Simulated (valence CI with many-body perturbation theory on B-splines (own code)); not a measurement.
Missing levels of Fm⁶⁶⁺

Calculated by valence CI with perturbative core correlation (CI+MBPT): six valence electrons over a frozen Dirac-Fock core [Ar] 3d10, a basis of 9 s, 9 p, 8 d, 6 f, 3 g, 1 h functions for each j, with the one-electron correlation potential Σ1, the two-electron term Σ2, the three-electron term Σ3, Breit, model QED; selected CI, second order for the rest, scaled by the run's own slope (own B-spline code, finite nucleus).

The last digits are not significant, and no measured levels were compared; by estimate large intervals hold to a few tenths of a per cent, small ones and those within an open d or f shell to about a per cent. Among the levels kept, up to 690 cm⁻¹ of a level comes from second order outside the variational space, and about a tenth of that is noise between levels of different J, which matters for small intervals.

```tsv
Level	E (Ry)
(4s^2 4p1/2^2 4p3/2^2) J=2	0.000
(4s^2 4p1/2^2 4p3/2^2) J=0	1.007
(4s^2 4p1/2^2 4p3/2 4d3/2) J=2	18.412
(4s^2 4p1/2^2 4p3/2 4d3/2) J=0	18.757
(4s^2 4p1/2^2 4p3/2 4d3/2) J=1	18.859
(4s^2 4p1/2^2 4p3/2 4d3/2) J=3	18.886
(4s^2 4p1/2^2 4p3/2 4d5/2) J=4	?
(4s^2 4p1/2^2 4p3/2 4d5/2) J=2	26.144
(4s^2 4p1/2^2 4p3/2 4d5/2) J=3	27.257
(4s^2 4p1/2^2 4p3/2 4d5/2) J=1	27.717
(4s^2 4p1/2 4p3/2^3) J=1	?
(4s^2 4p1/2 4p3/2^3) J=2	?
(4s^2 4p1/2^2 4d3/2^2) J=2	37.194
(4s^2 4p1/2^2 4d3/2^2) J=0	?
(4s^2 4p1/2^2 4d3/2 4d5/2) J=3	44.746
(4s^2 4p1/2^2 4d3/2 4d5/2) J=4	44.993
(4s^2 4p1/2^2 4d3/2 4d5/2) J=2	?
(4s^2 4p1/2^2 4d3/2 4d5/2) J=1	?
(4s^2 4p1/2^2 4p3/2 4f5/2) J=3	46.736
(4s^2 4p1/2^2 4p3/2 4f5/2) J=2	47.118
```

Levels are named by their leading jj configuration (3d3/2^4 stands for four electrons in 3d with j = 3/2), which in mixed levels can hold well under half, so a name can repeat and another be missing.

(1) The levels stand in rising order. What does the calculation give for the missing energies?

## Answers

(1) (4s^2 4p1/2^2 4p3/2 4d5/2) J=4 25.616; (4s^2 4p1/2 4p3/2^3) J=1 35.583; (4s^2 4p1/2 4p3/2^3) J=2 36.041; (4s^2 4p1/2^2 4d3/2^2) J=0 38.264; (4s^2 4p1/2^2 4d3/2 4d5/2) J=2 45.219; (4s^2 4p1/2^2 4d3/2 4d5/2) J=1 45.534.

The calculation behind this took 11 min of wall time on one thread of Intel Xeon at 2.3 GHz. The host was shared with other jobs.
